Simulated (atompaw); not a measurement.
Scattering properties, PAW (atompaw) potential for promethium

atompaw 4.2.0.5 input, output lines left out:

```
Pm 61
LDA-PW scalarrelativistic loggrid 2001 logderivrange -5 5 251
6 6 5 4 0 0
6 0 1
6 1 1
5 2 0
4 3 5
0 0 0
c
c
c
c
v
v
c
c
c
v
v
c
c
v
v
3
3.00 2.40 2.10 2.00
n
n
y
0.75
n
y
0.05
n
custom rrkj vanderbiltortho sinc
bessel
2.45
2.00
2.25
3.00
3.00
3.00
1.35
1.35
```

The phase is arctan(r·u′/u) with u = r·R(r), unwrapped; energies in Ry, scanned from -5 to 5 Ry. A pole is an energy at which the radial function vanishes at the test radius. The pseudo phase is shifted by a multiple of π to meet the all-electron one at the reference energy, and phase errors are pseudo minus all-electron; the curves can meet again beyond the range given. Levels narrower than the energy grid can be missing from the lists of poles.

```tsv
channel	radius (bohr)	reference energy (Ry)	poles, all-electron	poles, pseudo	unbroken range about the reference energy with phases within 0.05 rad	phase error 1 Ry above the reference energy (rad)
s	3.02	-0.32	-3.12, 2.43	-3.12, 2.29	below 3.3	-0.004
p	3.02	-0.14	-1.59, 3.67	-1.59, 4.94	below 0.8	+0.068
d	3.02	-0.21	0.58	0.58	below 2.4	-0.000
f	3.02	-0.26	-0.21, 3.21	-0.21, 3.25	below 4.8	+0.000
```

Phases in the p channel:

```json
{"E (Ry)": "-5.00", "all-electron": "1.407", "pseudo": "1.409"}
{"E (Ry)": "-4.76", "all-electron": "1.402", "pseudo": "1.404"}
{"E (Ry)": "-4.52", "all-electron": "1.396", "pseudo": "1.398"}
{"E (Ry)": "-4.28", "all-electron": "1.389", "pseudo": "1.392"}
{"E (Ry)": "-4.04", "all-electron": "1.382", "pseudo": "1.384"}
{"E (Ry)": "-3.80", "all-electron": "1.373", "pseudo": "1.376"}
{"E (Ry)": "-3.56", "all-electron": "1.363", "pseudo": "1.365"}
{"E (Ry)": "-3.32", "all-electron": "1.350", "pseudo": "1.353"}
{"E (Ry)": "-3.08", "all-electron": "1.333", "pseudo": "1.336"}
{"E (Ry)": "-2.84", "all-electron": "1.311", "pseudo": "1.314"}
{"E (Ry)": "-2.60", "all-electron": "1.278", "pseudo": "1.281"}
{"E (Ry)": "-2.36", "all-electron": "1.218", "pseudo": "1.222"}
{"E (Ry)": "-2.12", "all-electron": "1.054", "pseudo": "1.058"}
{"E (Ry)": "-1.88", "all-electron": "-0.389", "pseudo": "-0.384"}
{"E (Ry)": "-1.64", "all-electron": "-1.524", "pseudo": "-1.524"}
{"E (Ry)": "-1.40", "all-electron": "-1.673", "pseudo": "-1.672"}
{"E (Ry)": "-1.16", "all-electron": "-1.739", "pseudo": "-1.738"}
{"E (Ry)": "-0.92", "all-electron": "-1.786", "pseudo": "-1.786"}
{"E (Ry)": "-0.68", "all-electron": "-1.830", "pseudo": "-1.830"}
{"E (Ry)": "-0.44", "all-electron": "-1.878", "pseudo": "-1.878"}
{"E (Ry)": "-0.20", "all-electron": "-1.938", "pseudo": "-1.938"}
{"E (Ry)": "0.04", "all-electron": "-2.019", "pseudo": "-2.018"}
{"E (Ry)": "0.28", "all-electron": "-2.141", "pseudo": "-2.139"}
{"E (Ry)": "0.52", "all-electron": "-2.348", "pseudo": "-2.337"}
{"E (Ry)": "0.76", "all-electron": "-2.731", "pseudo": "-2.687"}
{"E (Ry)": "1.00", "all-electron": "-3.339", "pseudo": "-3.241"}
{"E (Ry)": "1.24", "all-electron": "-3.881", "pseudo": "-3.776"}
{"E (Ry)": "1.48", "all-electron": "-4.188", "pseudo": "-4.103"}
{"E (Ry)": "1.72", "all-electron": "-4.356", "pseudo": "-4.287"}
{"E (Ry)": "1.96", "all-electron": "-4.459", "pseudo": "-4.398"}
{"E (Ry)": "2.20", "all-electron": "-4.527", "pseudo": "-4.472"}
{"E (Ry)": "2.44", "all-electron": "-4.577", "pseudo": "-4.524"}
{"E (Ry)": "2.68", "all-electron": "-4.614", "pseudo": "-4.562"}
{"E (Ry)": "2.92", "all-electron": "-4.644", "pseudo": "-4.592"}
{"E (Ry)": "3.16", "all-electron": "-4.669", "pseudo": "-4.616"}
{"E (Ry)": "3.40", "all-electron": "-4.691", "pseudo": "-4.636"}
{"E (Ry)": "3.64", "all-electron": "-4.710", "pseudo": "-4.652"}
{"E (Ry)": "3.88", "all-electron": "-4.728", "pseudo": "-4.667"}
{"E (Ry)": "4.12", "all-electron": "-4.745", "pseudo": "-4.679"}
{"E (Ry)": "4.36", "all-electron": "-4.762", "pseudo": "-4.690"}
{"E (Ry)": "4.60", "all-electron": "-4.779", "pseudo": "-4.700"}
{"E (Ry)": "4.84", "all-electron": "-4.797", "pseudo": "-4.709"}
```

Time and hardware: the atompaw run behind this needed 17 s on one thread (processor not recorded).
